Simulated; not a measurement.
A set of 12 reactions (redistribution), with CCSD(T)/CBS values in kJ/mol:

```json
{"reaction": "`[NH2][Hf]([NH2])([F])[Cl]` + `[F][Ga]([Cl])[Cl]` → `[NH2][Hf]([NH2])([F])[F]` + `[Cl][Ga]([Cl])[Cl]`", "ΔE": "-45.6"}
{"reaction": "`F[Si](Cl)(Cl)[O][GeH3]` + `C=[C]([AlH2])[SiH2]O` → `C=[C]([AlH2])[GeH3]` + `O[SiH2]O[Si](F)(Cl)Cl`", "ΔE": "-68.4"}
{"reaction": "`[SiH3][NH][AlH][SeH]` + `[OH][GeH2][CH2]Cl` → `Cl[CH2][AlH][SeH]` + `[OH][GeH2][NH][SiH3]`", "ΔE": "66.6"}
{"reaction": "`F[CH2][AlH][SiH3]` + `O[SiH2][SiH3]` → `[SiH3][SiH2][SiH3]` + `[OH][AlH][CH2]F`", "ΔE": "-70.9"}
{"reaction": "`ClB(Cl)B(Cl)Cl` + `CO[SiH3]` → `[SiH3]OB(Cl)Cl` + `CB(Cl)Cl`", "ΔE": "-254.8"}
{"reaction": "`C[N](C)[Al]([OH])[OH]` + `C[N](C)[SnH2][N](C)C` → `[OH][AlH][OH]` + `C[N](C)[SnH]([N](C)C)[N](C)C`", "ΔE": "66.1"}
{"reaction": "`F[SiH2][BH][SnH3]` + `[SiH3]CO[SiH2]Cl` → `Cl[SiH2][O][SnH3]` + `F[SiH2]BC[SiH3]`", "ΔE": "-178.4"}
{"reaction": "`[CH3][In]([F])[GeH3]` + `C[NH][In]([Cl])[Cl]` → `[F][InH][GeH3]` + `C[N](C)[In]([Cl])[Cl]`", "ΔE": "59.5"}
{"reaction": "`C[SiH2][SiH2]C=N` + `F[SiH](F)[SiH3]` → `N=C[SiH2]F` + `C[SiH2][SiH](F)[SiH3]`", "ΔE": "23.6"}
{"reaction": "`C=C[SiH2]C=N` + `F[SiH2]S[SiH](F)F` → `C=C[SiH2]S[SiH](F)F` + `N=C[SiH2]F`", "ΔE": "-4.8"}
{"reaction": "`[OH][Ga]([OH])[O][SiH3]` + `O[Si@H](Cl)[Si@H](F)Cl` → `[OH][Ga]([Cl])[O][SiH3]` + `O[Si@H](Cl)[Si@@H](O)F`", "ΔE": "-62.4"}
{"reaction": "`[NH2][W]([NH2])(=[S])=[S]` + `P[SiH2]CCl` → `[NH2][W](=[S])(=[S])[Cl]` + `NC[SiH2]P`", "ΔE": "-38.6"}
```

Isolated molecules relaxed with PBE0-D4/def2-TZVP; ΔE leaves out vibrations. CCSD(T)/CBS adds triple-zeta CCSD(T) − MP2 to the extrapolated MP2 energy (def2 sets, frozen cores). This one scheme is used for every species. DFT in def2-TZVPP. B3LYP here is the variant with VWN-RPA as its local correlation; programs differ in this. def2 core potentials past Kr. For Ga, Ge, Hf, In, Se, Sn, W outer-core shells are correlated without core-valence functions, which leaves a few kJ/mol of doubt a bond. Scalar relativity is left out up to krypton. Each species was taken in one conformer, which may not be the lowest.

Task: Give the mean, mean absolute and largest difference (level minus CCSD(T)/CBS, kJ/mol) for: r2SCAN-D4, PBE0-D4, ωB97M-V, B2PLYP, r2SCAN, PBE0, B3LYP, HF/def2-TZVPP, CCSD/def2-TZVPP, HF/def2-QZVPP, SCS-MP2/def2-QZVPP, HF/CBS(def2), MP2/CBS(def2), CCSD/CBS(def2). (An estimate is asked.)

Result: Computed: 
```csv
level,mean,mean absolute,largest
r2SCAN-D4,-0.1,2.6,10.3
PBE0-D4,0.9,3.9,8.7
ωB97M-V,-0.1,2.7,6.3
B2PLYP,0.8,2.5,10.7
r2SCAN,0.4,2.8,13.9
PBE0,2.1,4.6,14.9
B3LYP,2.7,4.6,18.2
HF/def2-TZVPP,2.1,6.8,24.0
CCSD/def2-TZVPP,1.5,2.3,7.5
HF/def2-QZVPP,2.1,6.8,24.1
SCS-MP2/def2-QZVPP,-0.8,2.5,-10.9
HF/CBS(def2),2.1,6.8,24.1
MP2/CBS(def2),-2.9,4.7,-14.2
CCSD/CBS(def2),0.6,1.4,4.9
```

The largest T1 diagnostic in the set is 0.022, for `[NH2][W]([NH2])(=[S])=[S]` (customary mark 0.02).

CCSD(T)/CBS is a level of theory with its own doubt, and the functionals carry their triple-zeta basis error, so these figures describe this set and don't rank the functionals.

Wall-clock times of runs on species here (4 to 29 atoms): PBE0-D4/def2-TZVPP single point (47 runs), 0.45 to 7.5 s each on 2 to 11 threads, plus one NVIDIA H100 GPU for 7 of the runs; B97M-V/def2-TZVPP single point (31 runs), 1.1 to 17 s each on 2 to 11 threads, plus one NVIDIA H100 GPU for 4 of the runs; wB97M-V/def2-TZVPP single point (47 runs), 1.4 to 20 s each on 2 to 11 threads, plus one NVIDIA H100 GPU for 7 of the runs; MP2/def2-QZVPP single point (43 runs), 3.6 to 53 s each on 2 to 11 threads, plus one NVIDIA H100 GPU for 9 of the runs; PBE0-D4/def2-TZVP relaxation (47 runs), 2.6 s to 4 min each on 2 to 11 threads, plus one NVIDIA H100 GPU for 9 of the runs; PBE0-D4/def2-TZVP vibrational analysis (29 runs), 11 s to 5.2 min each on 2 to 4 threads, plus one NVIDIA H100 GPU for 2 of the runs. They ran on various AMD EPYC, Arm Neoverse and Intel Xeon processors (where recorded). Some hosts and some GPUs were shared, and the program was a development build.
